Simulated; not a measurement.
Several settings on one geometry of InH2(NCS) (CH2InNS) (that of the charge 0 singlet, r2SCAN-D4/def2-SVP). The program on 4 threads of Arm Neoverse V2 on a shared host; times are rough.

Cartesian coordinates in Å:
```
In 0.744 1.301 0.005
H 2.423 1.015 0.053
H -0.329 2.624 -0.032
N -0.301 -0.485 -0.020
C -0.882 -1.534 -0.009
S -1.655 -2.921 0.003
```

Totals from different functionals, basis sets or treatments of relativity can't be compared as stabilities.

In the def2 sets In takes a core potential; there is no spin–orbit coupling. B3LYP takes the VWN-RPA correlation. Correlated methods freeze 11 core orbitals; core or outer-core shells of In are correlated, in sets that lack core-valence functions.

The spins typed aren't always the lowest for that charge.

Problem. Give the basis size and estimate the energy, ⟨S²⟩ and time of these runs.

| run | method | charge | state | further keys |
| --- | --- | --- | --- | --- |
| 1 | ROKS B3LYP/def2-mTZVP | 0 | triplet | fitting: {mean_field: def2-universal-jkfit} |
| 2 | RKS B2PLYP/def2-mTZVP | 0 | singlet | accuracy: high |
| 3 | UKS BLYP/def2-TZVPP | 1 | doublet | forces asked |
| 4 | UKS CAM-B3LYP/STO-3G | 0 | singlet | scf: {lower_state_search: full}; forces asked |

Solution. 
```
run  functions  energy (Eh)  ⟨S²⟩  wall time
  1        102    -682.3639     –       13 s
  2        102    -681.9191     –        4 s
  3        182    -682.0563  0.76      6.5 s
  4         48   -6171.6208  0.00      1.2 s
```
